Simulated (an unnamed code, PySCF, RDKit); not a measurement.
The same groups moved round the core (benzene trifluoromethyl+silyl). Isolated molecules, 0 K electronic values unless said otherwise. Strings in code marks are SMILES.

Quantity: electronic energy of isomers of C7H7F3Si relative to `FC(F)(F)c1ccccc1[SiH3]`, in kcal/mol. The restricted reference of `FC(F)(F)c1ccc([SiH3])cc1`, `FC(F)(F)c1cccc([SiH3])c1` and `FC(F)(F)c1ccccc1[SiH3]` is unstable towards unrestricted orbitals. Force-field values (RDKit) are differences of steric energies, which aren't made for comparing isomers with other bonds.

Level 1: frozen-core CCSD(T)/cc-pVDZ // B3LYP-D3(BJ)/def2-SVP (unnamed code)
Level 2: PBE-D3(BJ)/def2-TZVP // B3LYP-D3(BJ)/def2-SVP (PySCF)
Level 3: frozen-core MP2/6-31G* // B3LYP-D3(BJ)/def2-SVP (PySCF)
Level 4: UFF, relaxed from the DFT geometry (RDKit)

```
species                     level 1  level 2  level 3  level 4
--------------------------  -------  -------  -------  -------
`FC(F)(F)c1cccc([SiH3])c1`     0.02    -0.65     0.35    -3.58
`FC(F)(F)c1ccc([SiH3])cc1`     0.11    -0.63     0.35    -3.54
```
